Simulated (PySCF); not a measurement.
A species of formula C7H9NOSi has this rotational fingerprint, computed with PBE0/pcSseg-1 in PySCF (dipole) on a GFN2-xTB geometry, gas phase:

* Rotational constants: A = 2372, B = 763.6, C = 595.7 MHz
* Dipole components: |μa| = 3.72 D, |μb| = 3.39 D, |μc| = 0.44 D
* Inertial defect: -26.56 u·Å²
* κ: -0.81

Question: Which candidate fits, each taken in the one conformer that was computed?
A. `[CH2:1]=[C:2]1[CH:3]=[C:4]([C:5](=[O:6])[SiH2:7][NH2:8])[C:9]1=[CH2:10]` with C3–C4–C5–O6 177°, C4–C5–Si7–N8 170°, C5–Si7–N8–H 167° and 19°
B. `[O:1]=[CH:2][c:3]1[cH:4][cH:5][c:6]([NH:7][SiH3:8])[cH:9][cH:10]1` with O1–C2–C3–C4 0°, C5–C6–N7–Si8 -179°
C. `[CH3:1][CH2:2][C:3]1=[CH:4][SiH2:5][C:6]([C:7]#[N:8])=[CH:9][O:10]1` with C1–C2–C3–C4 -98°
D. `[CH3:1][C@H:2]1[SiH2:3][CH:4]=[C:5]1[C:6]#[C:7][C:8]([NH2:9])=[O:10]` with C7–C8–N9–H 0° and 180°
E. `[N:1]#[C:2]/[CH:3]=[CH:4]\[C:5]1=[CH:6][CH2:7][SiH2:8][CH2:9][O:10]1` with C3–C4–C5–C6 176°, C5–C6–C7–Si8 -15°, C6–C7–Si8–C9 36°, C7–Si8–C9–O10 -53°, Si8–C9–O10–C5 49°

Answer: E. It is N#C/C=C\C1=CC[SiH2]CO1, an asymmetric top, point group C1. The candidates at the same level (rigid rotor, commonest isotopes):

```json
{"SMILES": "CCC1=C[SiH2]C(C#N)=CO1", "A (MHz)": "2593", "B (MHz)": "666.6", "C (MHz)": "562.0", "μa (D)": "5.52", "μb (D)": "0.84", "μc (D)": "0.38", "Δ (u·Å²)": "-53.74", "point group": "C1", "rotor": "asymmetric top"}
{"SMILES": "C[C@H]1[SiH2]C=C1C#CC(N)=O", "A (MHz)": "3002", "B (MHz)": "461.2", "C (MHz)": "410.2", "μa (D)": "1.53", "μb (D)": "3.33", "μc (D)": "0.79", "Δ (u·Å²)": "-32.32", "point group": "C1", "rotor": "near-prolate asymmetric top"}
{"SMILES": "N#C/C=C\\C1=CC[SiH2]CO1", "A (MHz)": "2372", "B (MHz)": "763.6", "C (MHz)": "595.7", "μa (D)": "3.72", "μb (D)": "3.39", "μc (D)": "0.44", "Δ (u·Å²)": "-26.56", "point group": "C1", "rotor": "asymmetric top"}
{"SMILES": "C=C1C=C(C(=O)[SiH2]N)C1=C", "A (MHz)": "2641", "B (MHz)": "623.7", "C (MHz)": "508.5", "μa (D)": "0.56", "μb (D)": "2.15", "μc (D)": "0.58", "Δ (u·Å²)": "-7.63", "point group": "C1", "rotor": "asymmetric top"}
{"SMILES": "O=Cc1ccc(N[SiH3])cc1", "A (MHz)": "4414", "B (MHz)": "505.6", "C (MHz)": "456.0", "μa (D)": "5.22", "μb (D)": "0.24", "μc (D)": "0.00", "Δ (u·Å²)": "-5.84", "point group": "Cs", "rotor": "near-prolate asymmetric top"}
```

`CCC1=C[SiH2]C(C#N)=CO1` has B 13 % too low; `O=Cc1ccc(N[SiH3])cc1` has A 86 % too high; `C=C1C=C(C(=O)[SiH2]N)C1=C` has B 18 % too low; `C[C@H]1[SiH2]C=C1C#CC(N)=O` has B 40 % too low. No structure here is proved a minimum.

Run times: 5 timed runs behind this (PBE0/pcSseg-1 NMR shielding; inputs of 19 atoms) needed 54 to 79 s of wall time each (median 69 s), on one thread of Arm Neoverse N1 or Arm Neoverse V1 (where recorded). Some hosts were shared with other jobs.
